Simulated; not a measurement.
All-electron calculation, scalar-relativistic Kohn-Sham, LDA (Slater exchange, Perdew-Wang correlation), spin-unpolarised, spherical densities, finite nucleus; Fermi nuclear charge, rms radius of each element as measured or else 0.836 A^(1/3) + 0.57 fm. Program: a radial shooting solver on a logarithmic mesh with Libxc functionals. Response by self-consistent Sternheimer equations with the Hartree and adiabatic LDA kernel, the relativistic mass of each level held fixed and spin-orbit coupling left out. For heavy and open-shell atoms this level of theory can miss by tens of per cent. Rank Tm+, Pr2+, Fm+, Ne, Rf+, Sn2+, Sn, Si, Ac2+ (NIST ground configurations) by static dipole polarisability, largest first.

Answer. Sn 63.35, Tm+ 54.98, Ac2+ 48.69, Si 45.41, Fm+ 44.98, Rf+ 44.13, Pr2+ 17.71, Sn2+ 14.37, Ne 3.057 bohr^3.

Timing: 9 timed runs behind this took 0.18 to 1.3 s of wall time each (median 0.79 s), on one thread (processor not recorded).
